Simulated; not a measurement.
Consider the ligand exchange at the Al–C bond: `NC#[C][AlH][NH2]` + HCl → `[NH2][AlH][Cl]` + `C#CN`.

Isolated molecules relaxed with PBE0-D4/def2-TZVP; ΔE leaves out vibrations. CCSD(T)/CBS is the MP2 limit (def2-TZVPP, def2-QZVPP) plus CCSD(T) − MP2 in def2-TZVPP, frozen cores. This one scheme is used for every species. Functionals use def2-TZVPP. HSE06 is defined as in plane-wave codes. One conformer a species, not always the lowest.

Problem. Is it downhill or uphill in electronic energy at CCSD(T)/CBS, and by how much? (Estimate.)

Solution. Computed: Downhill: ΔE = -92.5 kJ/mol.

Problem. What do these levels give: revPBE-D4, BLYP, r2SCAN, HSE06, LC-ωPBE, MP2/def2-SVP? (An estimate is asked.)

Solution. The program gave: revPBE-D4 -84.3, BLYP -87.9, r2SCAN -89.8, HSE06 -90.8, LC-ωPBE -96.0, MP2/def2-SVP -95.5 kJ/mol.

Largest T1 diagnostic among the species: 0.013.

From BLYP to BHLYP (50 % exact exchange), in def2-TZVPP and without D4, ΔE moves by −8.6 kJ/mol. Leaving LDA and LC-ωPBE aside and taking each functional with its dispersion term where it has one, the values, not all of them listed here, spread over 11.2 kJ/mol, from BHLYP-D4 to revPBE-D4.

Wall times of runs on species here (2 to 10 atoms): CCSD(T)/def2-SVP single point (4 runs), 0.1 to 7.5 s each; CCSD(T)/def2-QZVPP single point (2 runs), 0.95 s to 2.9 min each. They ran on 2 threads of Arm Neoverse V1 (where recorded). Some hosts were shared, so the times are rough. The program was a development build.
